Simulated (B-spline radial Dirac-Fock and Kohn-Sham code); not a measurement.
X-ray scattering factor of Xe⁶⁺

System: Xe⁶⁺, 1s2 2s2 2p6 3s2 3p6 3d10 4s2 4p6 4d10 5s1 5p1 (not the ground configuration).

Model: relativistic Hartree-Fock (Dirac-Fock) wave functions, averaged over the configuration. Program: a radial finite-basis atomic code. f₀ is the Fourier transform of the spherical electron density, S the Waller-Hartree incoherent function, and s = sin θ/λ. The electron scattering factor follows from the Mott-Bethe formula f_e = 0.023934 Å⁻¹·(Z − f₀)/s².

```
s (Å⁻¹)      f₀       S  f_e (Å)
      0  48.000   0.000        –
   0.05  47.592   0.453   61.346
    0.1  46.426   1.664   18.127
   0.15  44.656   3.297    9.940
    0.2  42.479   5.048    6.894
   0.25  40.089   6.758    5.327
    0.3  37.640   8.388    4.351
   0.35  35.236   9.943    3.666
    0.4  32.943  11.434    3.150
   0.45  30.796  12.863    2.743
    0.5  28.816  14.235    2.411
    0.6  25.392  16.829    1.902
    0.7  22.672  19.253    1.530
    0.8  20.565  21.501    1.250
    0.9  18.923  23.533    1.036
      1  17.595  25.323    0.871
    1.1  16.453  26.875    0.743
    1.2  15.407  28.220    0.641
    1.4  13.439  30.449    0.495
    1.6  11.589  32.280    0.397
    1.8   9.933  33.856    0.326
      2   8.550  35.235    0.272
    2.5   6.314  38.009    0.183
      3   5.230  40.063    0.130
    3.5   4.564  41.624    0.097
      4   3.987  42.832    0.075
      5   2.931  44.497    0.049
      6   2.148  45.485    0.034
```

f₀ starts at the number of electrons, 48, and has fallen to half at s ≈ 0.65 Å⁻¹. The sum of ⟨r²⟩ over the electrons is 22.41 bohr². For an ion f_e diverges as s goes to zero, because of the net charge.

Values without a named source are computed, but for edge energies of neutral atoms, which are taken from tables.
